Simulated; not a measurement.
Reactions of `CCCCC(=O)CCCC`.

Computed with an electronic-structure code on PBE0-D4/def2-TZVP structures; ΔE is electronic, products minus reactants. CBS: MP2 limit from def2 TZ/QZ plus the TZ coupled-cluster correction, frozen cores. This one scheme is used for every species, atoms too. For atomizations the MP2-based limit and the directly extrapolated one differ by several kJ/mol either way, and by 10 to 25 for some Ge, Se and Sn compounds, so smaller differences from it don't rank the levels. Open shells (•) are unrestricted, without spin–orbit coupling. Spin–orbit coupling would lower the free atoms: a little for C, O. One conformer a species, not always the lowest.

Question: Order these by ΔE at CCSD(T)/CBS, lowest first. (Best estimate.)
A. `CCCCC(=O)CCCC` + H₂ → `CCCCC(C)=O` + propane
B. `CCCCC(=O)CCCC` → 9 C• + 18 H• + O•
C. `CCCCC(=O)CCCC` + H–F → `CCF` + `CCCCC(=O)CC`
D. `CCCCC(=O)CCCC` + H₂O → `CCCCO` + `CCCCC=O`
E. `CCCCC(=O)CCCC` + `CCCl` → `CCCCCCl` + `CCCCC(C)=O`
F. `CCCCC(=O)CCCC` → `CC(C)CC(=O)CC(C)C`
G. `CCCCC(=O)CCCC` + `CN[SiH3]` → `CCN(C)[SiH3]` + `CCCCC(=O)CC`
H. `CCCCC(=O)CCCC` + CH₄ → `CCCCC(=O)CC` + propane

Answer: A (-0.60 eV), F (-0.11 eV), E (-0.01 eV), H (+0.16 eV), G (+0.30 eV), C (+0.51 eV), D (+0.86 eV), B (+119.00 eV).

Largest T1 diagnostic: 0.012, for `CCCCC=O`.

Wall times of runs on species here (2 to 28 atoms): PBE0-D4/def2-TZVP relaxation (16 runs), 0.15 to 55 s each on 2 to 4 threads, plus one NVIDIA H100 GPU for 6 of the runs; PBE0-D4/def2-TZVP vibrational analysis (10 runs), 0.15 s to 5 min each on 2 to 4 threads. They ran on AMD EPYC 7R13 or Arm Neoverse V1 (where recorded). Some hosts and some GPUs were shared, and the program was a development build.
